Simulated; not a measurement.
F$_{4}$Zr, triplet, at a GFN2-xTB geometry (such geometries of metal compounds can be far from the true shape) (the triplet is an excited state: the ground state of this d⁰ Zr(IV) molecule is a closed-shell singlet) (core potentials on Zr).

The program was given this input:
Input:
```yaml
crystal:
  periodic: [false, false, false]
  atoms:
    - {symbol: Zr, position_ang: [0.00000000, -0.00000000, -0.00000000]}
    - {symbol: F, position_ang: [1.32167287, 0.54618647, -1.30037845]}
    - {symbol: F, position_ang: [1.15448737, -0.89461969, 1.26607166]}
    - {symbol: F, position_ang: [-1.37085876, -0.64975958, -1.19778199]}
    - {symbol: F, position_ang: [-1.10530148, 0.99819279, 1.23208877]}
basis:
  gaussian:
    orbitals: def2-SV_P_.json
hamiltonian:
  xc: r2scan
magnetization: {spin_polarized: true, initial_magnetization: 2}
```
The basis file holds def2-SV(P) in the JSON format of the Basis Set Exchange.

Q: What does this run give for the number of basis functions, total energy, <S^2>?

A: 
```yaml
number_of_basis_functions: 80
total_energy: -446.0383 Eh
"<S^2>": 2.005
```
